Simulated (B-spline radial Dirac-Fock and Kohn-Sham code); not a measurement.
## The Mc atom: differential elastic cross section for electrons at 23.5 keV

Calculated with a radial B-spline solver, using relativistic (Dirac) partial waves in the static field of the Dirac-Fock atom with Furness-McCarthy exchange, without polarisation or absorption potentials.

| θ (°) | dσ/dΩ (a₀²/sr) | Sherman function |
| --- | --- | --- |
| 0 | 680 | 0.000 |
| 0.5 | 574 | 0.000 |
| 1 | 383 | 0.000 |
| 2 | 148 | 0.000 |
| 4 | 29.5 | 0.000 |
| 8 | 3.87 | -0.001 |
| 12 | 1.16 | 0.000 |
| 16 | 0.497 | 0.007 |
| 24 | 0.142 | 0.023 |
| 32 | 0.0617 | -0.002 |
| 45 | 0.0246 | -0.104 |
| 60 | 0.0115 | -0.035 |
| 75 | 0.00576 | 0.288 |
| 90 | 0.00289 | 0.518 |
| 105 | 0.00187 | 0.016 |
| 120 | 0.00226 | -0.624 |
| 135 | 0.00353 | -0.598 |
| 150 | 0.00501 | -0.388 |
| 165 | 0.00615 | -0.185 |
| 180 | 0.00657 | 0.000 |

The total elastic cross section is 2.81 a₀², the first transport cross section 0.0770 a₀² and the second, weighted with (3/2) sin²θ, 0.130 a₀². The mean deflection is ⟨1 − cos θ⟩ = 0.0274, and 0.69 % of the collisions scatter beyond 90°.

On this grid of angles the cross section has a minimum near 105°.

Phase shifts modulo π (rad) for κ = −1 to −5: -1.372, -0.382, 1.504, 0.614, -0.034.
